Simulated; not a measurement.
A set of 12 reactions (group exchange), with CCSD(T)/CBS values in kJ/mol:

```tsv
reaction	ΔE
`CBN[SiH3]` + `C=C(C)C(=O)O` → `CBN[SiH2]C` + `C=CC(=O)O`	-35.0
`C=C(F)[Te]C` + `[AlH2][SiH3]` → `C[Te][AlH][SiH3]` + `C=CF`	-164.6
`BB(C)Cl` + `C[NH][GeH3]` → `BC[NH][GeH3]` + `CBCl`	-6.6
`[CH3][Al]([SiH3])[SiH3]` + SiH₄ → `[SiH3][Al]([SiH3])[SiH3]` + CH₄	-15.4
`C=NB(F)[SiH3]` + `O[SiH](O)F` → `O[Si](O)(F)[SiH3]` + `C=NBF`	-4.8
`[NH2][Zn][O]CF` + `CCCO` → `[NH2][Zn][OH]` + `CCCOCF`	1.6
`C=C(O)SC` + SiH₄ → `C=C([SiH3])SC` + H₂O	-63.8
`BC(C)CO` + `CCBO` → `BCBO` + `CC(C)CO`	-32.4
`FB[CH2][GeH3]` + `BSC` → `CS[BH][GeH3]` + `CBF`	-3.9
`OC[Se]CF` + CH₄ → `C[Se]CO` + `CF`	12.9
`CCC(=O)CC(C)=O` + CH₄ → `CCC(=O)CC` + `CC=O`	34.3
`F[Si]1(Cl)CCO1` + CH₄ → `C[Si]1(F)CCO1` + HCl	102.4
```

Isolated molecules relaxed with PBE0-D4/def2-TZVP; ΔE leaves out vibrations. CCSD(T)/CBS adds triple-zeta CCSD(T) − MP2 to the extrapolated MP2 energy (def2 sets, frozen cores). This one scheme is used for every species. DFT in def2-TZVPP. B3LYP here is the variant with VWN-RPA as its local correlation; programs differ in this. Elements past krypton have def2 core potentials. For Ge, Se, Te outer-core shells are correlated without core-valence functions, which leaves a few kJ/mol of doubt a bond. Scalar relativity is left out up to krypton. One conformer a species, not always the lowest. Close contacts that the SMILES don't draw, and that count in the energies: O···B 1.76 Å in `BC(C)CO`.

(1) Give the mean, mean absolute and largest difference (level minus CCSD(T)/CBS, kJ/mol) for: PBE-D4, ωB97M-V, B2PLYP, r2SCAN, PBE0, B3LYP, HF/def2-TZVPP, MP2/def2-TZVPP, SCS-MP2/def2-TZVPP, CCSD/def2-TZVPP, CCSD(T)/def2-TZVPP, HF/def2-QZVPP, HF/CBS(def2), MP2/CBS(def2). (Estimate.)

The largest T1 diagnostic in the set is 0.017, for `[NH2][Zn][OH]` (customary mark 0.02).

CCSD(T)/CBS is a level of theory with its own doubt, and the functionals carry their triple-zeta basis error, so these figures describe this set and don't rank the functionals.

Results:

(1) Computed: 
| level | mean | mean absolute | largest |
| --- | --- | --- | --- |
| PBE-D4 | 0.5 | 6.7 | 15.7 |
| ωB97M-V | 2.5 | 3.8 | 12.9 |
| B2PLYP | 1.9 | 2.5 | 14.8 |
| r2SCAN | 2.1 | 4.5 | 17.4 |
| PBE0 | 0.2 | 4.7 | 17.7 |
| B3LYP | 2.0 | 3.5 | 23.7 |
| HF/def2-TZVPP | 2.2 | 10.4 | 23.3 |
| MP2/def2-TZVPP | 1.4 | 2.9 | 6.0 |
| SCS-MP2/def2-TZVPP | 2.6 | 3.3 | 6.7 |
| CCSD/def2-TZVPP | 1.1 | 2.5 | 8.3 |
| CCSD(T)/def2-TZVPP | 1.4 | 1.9 | 7.0 |
| HF/def2-QZVPP | 2.1 | 10.4 | 22.3 |
| HF/CBS(def2) | 2.1 | 10.4 | 22.1 |
| MP2/CBS(def2) | 0.1 | 3.2 | -7.6 |

Wall-clock times of runs on species here (2 to 18 atoms): PBE-D4/def2-TZVPP single point (44 runs), 0.25 to 9 s each on 2 to 4 threads, plus one NVIDIA H100 GPU for 5 of the runs; CCSD(T)/def2-QZVPP single point (8 runs), 0.95 to 16 s each on 2 threads, plus one NVIDIA H100 GPU for 3 of the runs; MP2/def2-QZVPP single point (33 runs), 3.9 to 40 s each on 2 to 4 threads, plus one NVIDIA H100 GPU for 4 of the runs; CCSD(T)/def2-TZVPP single point (42 runs), 0.25 s to 13 min each on 2 to 4 threads, plus one NVIDIA H100 GPU for 6 of the runs. They ran on various AMD EPYC, Arm Neoverse and Intel Xeon processors (where recorded). Some hosts and some GPUs were shared, so the times are rough. The program was a development build.
